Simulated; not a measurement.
`BOC(F)Cl` → `OBC(F)Cl`  (isomerisation)

Calculated with an electronic-structure code (gas phase, PBE0-D4/def2-TZVP geometries, no zero-point term in ΔE). CCSD(T)/CBS is the MP2 limit (def2-TZVPP, def2-QZVPP) plus CCSD(T) − MP2 in def2-TZVPP, frozen cores. Functionals use def2-TZVPP. One conformer a species, not always the lowest.

| level | ΔE (eV) |
| --- | --- |
| PBE-D4 | -0.66 |
| r2SCAN0-D4 | -0.62 |
| BHLYP-D4 | -0.59 |
| CAM-B3LYP-D4 | -0.60 |
| B2PLYP | -0.62 |
| revPBE | -0.65 |
| BHLYP | -0.59 |
| CCSD/def2-TZVPP | -0.61 |

**Question.** What does CCSD(T)/CBS give? (Estimate.)

**Answer.** Computed: -0.65 eV. The listed levels differ from it by -0.01, 0.03, 0.06, 0.05, 0.03, 0.00, 0.06, 0.04 eV.

Largest T1 diagnostic among the species: 0.013.

From BLYP to BHLYP (50 % exact exchange), in def2-TZVPP and without D4, ΔE moves by +0.04 eV. Leaving LDA and LC-ωPBE aside and taking each functional with its dispersion term where it has one, the values, not all of them listed here, spread over 0.07 eV, from PBE-D4 to ωB97X-V.

CCSD(T)/CBS has its own doubt, a few kJ/mol and more with outer-core shells, so smaller differences from it don't rank the levels.

Wall-clock times of runs on species here (8 atoms): PBE-D4/def2-TZVPP single point (2 runs), 3 to 3.5 s each; PBE0-D4/def2-TZVP vibrational analysis (2 runs), 2.3 to 2.7 min each. They ran on 2 threads of Arm Neoverse V1. The hosts were shared, so the times are rough. The program was a development build.
